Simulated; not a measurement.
Computed with an electronic-structure code on PBE0-D4/def2-TZVP structures; ΔE is electronic, products minus reactants. CBS: MP2 limit from def2 TZ/QZ plus the TZ coupled-cluster correction, frozen cores. This one scheme is used for every species. DFT in def2-TZVPP. B3LYP here is the variant with VWN-RPA as its local correlation; programs differ in this. One conformer a species, not always the lowest.

Consider the formal exchange of groups at the Al–C bond: `[CH3][AlH][SiH2]C` + `BC` → `C[BH][AlH][SiH2]C` + CH₄.

| level | ΔE (kJ/mol) | difference from CCSD(T)/CBS |
| --- | --- | --- |
| PBE-D4 | 11.5 | -10.9 |
| r2SCAN-D4 | 19.2 | -3.2 |
| PBE0-D4 | 15.6 | -6.8 |
| B3LYP-D4 | 20.9 | -1.5 |
| ωB97X-V | 22.9 | 0.5 |
| ωB97M-V | 26.9 | 4.5 |
| B2PLYP | 25.0 | 2.6 |
| PBE | 12.5 | -9.9 |
| r2SCAN | 19.7 | -2.7 |
| PBE0 | 16.7 | -5.7 |
| B3LYP | 22.3 | -0.1 |
| HF/def2-TZVPP | 29.0 | 6.6 |
| MP2/def2-TZVPP | 28.9 | 6.5 |
| SCS-MP2/def2-TZVPP | 27.9 | 5.5 |
| CCSD/def2-TZVPP | 22.6 | 0.2 |
| CCSD(T)/def2-TZVPP | 21.5 | -0.9 |
| HF/def2-QZVPP | 29.6 | 7.2 |
| MP2/def2-QZVPP | 29.7 | 7.3 |
| SCS-MP2/def2-QZVPP | 28.6 | 6.2 |
| HF/CBS(def2) | 29.7 | 7.3 |
| MP2/CBS(def2) | 29.8 | 7.4 |
| CCSD/CBS(def2) | 23.5 | 1.1 |
| CCSD(T)/CBS | 22.4 | 0 |

Largest T1 diagnostic among the species: 0.012.

From PBE to PBE0 (25 % exact exchange), in def2-TZVPP and without D4, ΔE moves by +4.2 kJ/mol.

CCSD(T)/CBS has its own doubt, a few kJ/mol and more with outer-core shells, so smaller differences from it don't rank the levels.

Wall times of runs on species here (5 to 15 atoms): PBE-D4/def2-TZVPP single point (4 runs), 0.3 to 4.2 s each; B3LYP-D4/def2-TZVPP single point (4 runs), 0.4 to 8.5 s each; wB97M-V/def2-TZVPP single point (4 runs), 0.9 to 20 s each; CCSD(T)/def2-TZVPP single point (4 runs), 0.55 s to 22 min each. They ran on 2 to 4 threads of Arm Neoverse V1 (where recorded). Some hosts were shared, so the times are rough. The program was a development build.
